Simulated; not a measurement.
C5H2MnN5O, that is [Mn(H2O)(CN)5]- with one electron fewer. The state is a quintet with charge 0. Geometry PBE-D4/def2-SVP, that of the charge -1 quartet; atoms count from 1.

Cartesian coordinates in Å:
```
Mn 0.1569 -0.2081 -0.0725
O -0.3890 1.4529 1.1837
H -1.3191 1.1923 1.3695
H -0.4701 2.1400 0.4846
C 0.5088 -1.6422 -1.2705
N 0.7196 -2.5310 -2.0205
C 0.4951 -1.3172 1.5176
N 0.6738 -1.9400 2.5051
C -0.2611 1.0692 -1.5489
N -0.5424 1.9550 -2.2776
C 2.0282 0.4011 -0.0930
N 3.1342 0.8156 -0.0801
C -1.7873 -0.6436 0.0536
N -2.9477 -0.7440 0.2489
```

At PBE0-D4/def2-TZVP a triplet of charge 0 lies 2.97 eV below the quintet, each at its own geometry.

(1) Estimate the Mulliken populations from the PBE0/def2-TZVP orbitals of the program.

(2) Where does the spin sit?

(3) And the Mayer bond orders between heavy atoms (over 0.3)?

Answers

(1) 
```json
{"atom": "Mn1", "charge (e)": "0.38", "spin (α − β)": "3.25", "d electrons": "5.16"}
{"atom": "O2", "charge (e)": "-0.45", "spin (α − β)": "-0.03", "d electrons": "–"}
{"atom": "H3", "charge (e)": "0.39", "spin (α − β)": "0.00", "d electrons": "–"}
{"atom": "H4", "charge (e)": "0.39", "spin (α − β)": "0.00", "d electrons": "–"}
{"atom": "C5", "charge (e)": "-0.16", "spin (α − β)": "-0.26", "d electrons": "–"}
{"atom": "N6", "charge (e)": "0.02", "spin (α − β)": "0.37", "d electrons": "–"}
{"atom": "C7", "charge (e)": "-0.13", "spin (α − β)": "-0.10", "d electrons": "–"}
{"atom": "N8", "charge (e)": "0.02", "spin (α − β)": "0.30", "d electrons": "–"}
{"atom": "C9", "charge (e)": "-0.19", "spin (α − β)": "-0.10", "d electrons": "–"}
{"atom": "N10", "charge (e)": "0.02", "spin (α − β)": "0.22", "d electrons": "–"}
{"atom": "C11", "charge (e)": "-0.13", "spin (α − β)": "-0.08", "d electrons": "–"}
{"atom": "N12", "charge (e)": "0.02", "spin (α − β)": "0.28", "d electrons": "–"}
{"atom": "C13", "charge (e)": "-0.18", "spin (α − β)": "-0.07", "d electrons": "–"}
{"atom": "N14", "charge (e)": "0.02", "spin (α − β)": "0.22", "d electrons": "–"}
```
Mulliken values depend strongly on the basis.

(2) Summed by element: Mn 3.25, O -0.03, H 0.01, C -0.61, N 1.39, of 4 unpaired in all. Largest on single atoms: Mn1 3.25, N6 0.37, N8 0.30.

(3) Mn1–O2 0.46 (2.15 Å); Mn1–C5 0.88 (1.90 Å); Mn1–C7 0.78 (1.97 Å); Mn1–C9 0.79 (2.00 Å); Mn1–C11 0.78 (1.97 Å); Mn1–C13 0.78 (2.00 Å); C5–N6 2.67 (1.18 Å); C7–N8 2.71 (1.18 Å); C9–N10 2.78 (1.18 Å); C11–N12 2.75 (1.18 Å); C13–N14 2.80 (1.18 Å).
